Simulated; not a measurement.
All-electron atom: C2+ in [He] 2s2.

Method: Dirac Kohn-Sham, XLYP, spin-unpolarised, spherical densities, finite nucleus; Fermi nuclear charge, rms radius 2.4702 fm; computed with a radial shooting solver on a logarithmic mesh with Libxc functionals.

Energy parts (eV):
total: -994.904
kinetic: 993.472
electron-nucleus: -2195.274
Hartree: 328.011
exchange-correlation: -121.114

Orbitals (lengths in bohr, moments of r in powers of bohr; <r^-3> diverges for s and p1/2; r(90%) holds 90 % of the orbital's charge):
orbital,occ.,eigenvalue (eV),<r^4>,<r^-3>,r(90%),<1/r>,small-component weight
1s1/2,2,-309.5020,0.02570,-,0.485,5.657,4.26e-04
2s1/2,2,-40.3542,8.488,-,2.12,1.065,5.97e-05
2p1/2,0,-31.8919,9.308,-,2.17,0.9812,5.15e-05
2p3/2,0,-31.8762,9.324,2.925,2.17,0.9804,5.15e-05

The highest occupied level is 2s1/2 at -40.354 eV. Summed over all electrons, <r^2> = 4.583 bohr^2, which gives a Langevin (diamagnetic) susceptibility term of -3.63 x 10^-6 cm^3/mol. For comparison, the ionisation energy in NIST's Atomic Spectra Database is 47.888 eV (measured). In exact Kohn-Sham theory the highest level is minus the ionisation energy, but local and semilocal functionals leave it too shallow, through self-interaction and a potential that decays too fast; potentials with the right tail come closer. The electron density at the nucleus is 133.3 e/bohr^3.

Time and hardware: the run behind this took 0.07 s of wall time on one thread (processor not recorded).
